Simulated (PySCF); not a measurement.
IRb, charge +1, doublet, at a GFN2-xTB geometry (such geometries of metal compounds can be far from the true shape) (a state made from the parent by changing its charge; the spin is typed, not shown lowest) (core potentials on I, Rb).

PySCF was given this input:
```python
from pyscf import gto, scf, dft

mol = gto.M(
    atom='''
Rb   -0.00000000   -0.00000000   -2.21612860
I     0.00000000    0.00000000    1.54710864
''',
    basis='def2-svp',
    ecp={'I': 'def2-svp', 'Rb': 'def2-svp'},
    charge=1,
    spin=1,
    verbose=3,
)

mf = dft.UKS(mol)
mf.xc = 'b97m_v'
mf.grids.atom_grid = (99, 590)
mf.grids.prune = None
mf.kernel()
```

Question: What does this run give for the Mulliken (on the basis functions themselves) charges in atom order, nuclear repulsion energy, <S^2>, number of basis functions, total energy, HOMO energy?

Answer: 
```
Quantity                                                                        Value
------------------------------------------------------------------  -----------------
Mulliken (on the basis functions themselves) charges in atom order  Rb1 0.93, I2 0.07
nuclear repulsion energy                                                   31.6389 Eh
<S^2>                                                                           0.752
number of basis functions                                                          50
total energy                                                             -321.6142 Eh
HOMO energy                                                                 -10.71 eV
```

These values belong to the state on which the SCF converged, which isn't shown to be the lowest.
